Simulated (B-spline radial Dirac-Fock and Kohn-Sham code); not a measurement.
These are calculated numbers from a B-spline atomic structure program; the model is Dirac-Fock (average of configuration) total-energy differences with a finite nucleus, the Breit interaction including its frequency dependence, and self-energy and vacuum-polarisation corrections. Correlation and solid-state effects are left out.

Question: An atom or ion in its tabulated ground configuration has these computed binding energies (the last is its least bound level). Which is it?

| level | binding energy (eV) |
| --- | --- |
| 1s | 41793.2 |
| 2s | 7863.6 |
| 2p1/2 | 7482.9 |
| 2p3/2 | 7038.2 |
| 3s | 2622.2 |
| 3p1/2 | 2463.2 |
| 3d | 2099.7 |

Answer: Ce³²⁺: Z = 58 with 26 electrons, [Ar] 3d8. The hydrogen-like estimate √(E/Ry) = 55.4 for the K level lies 2.6 below Z (screening lowers it, relativity raises it); the outermost level, at 2099.7 eV, fixes the charge.

Question: Identify the element and charge state from the binding energies below (tabulated ground configuration; the least bound level is included).

```
level  binding energy (eV)
   1s             101643.3
   3s               5156.2
3p3/2               4164.4
3d5/2               3499.2
4p1/2               1496.1
4f5/2                743.2
   5p                584.4
```

Answer: Fr²¹⁺: Z = 87 with 66 electrons, [Kr] 4d10 4f14 5s2 5p4. The hydrogen-like estimate √(E/Ry) = 86.4 for the K level lies 0.6 below Z (screening lowers it, relativity raises it); the outermost level, at 584.4 eV, fixes the charge.

Question: An atom or ion in its tabulated ground configuration has these computed binding energies (the last is its least bound level). Which is it?

```tsv
level	binding energy (eV)
2s	14983.3
2p1/2	14420.3
2p3/2	12989.0
3s	5247.8
3p1/2	5004.2
3p3/2	4673.9
3d5/2	4211.2
```

Answer: Re⁴⁷⁺: Z = 75 with 28 electrons, [Ar] 3d10.

Question: An atom or ion in its tabulated ground configuration has these computed binding energies (the last is its least bound level). Which is it?

```
level  binding energy (eV)
   1s              18174.0
   2s               2710.8
2p1/2               2481.4
2p3/2               2396.8
3p3/2                499.7
   4s                193.8
   4p                169.8
```

Answer: Zr⁹⁺: Z = 40 with 31 electrons, [Ar] 3d10 4s2 4p1. The hydrogen-like estimate √(E/Ry) = 36.5 for the K level lies 3.5 below Z; the outermost level, at 169.8 eV, fixes the charge.
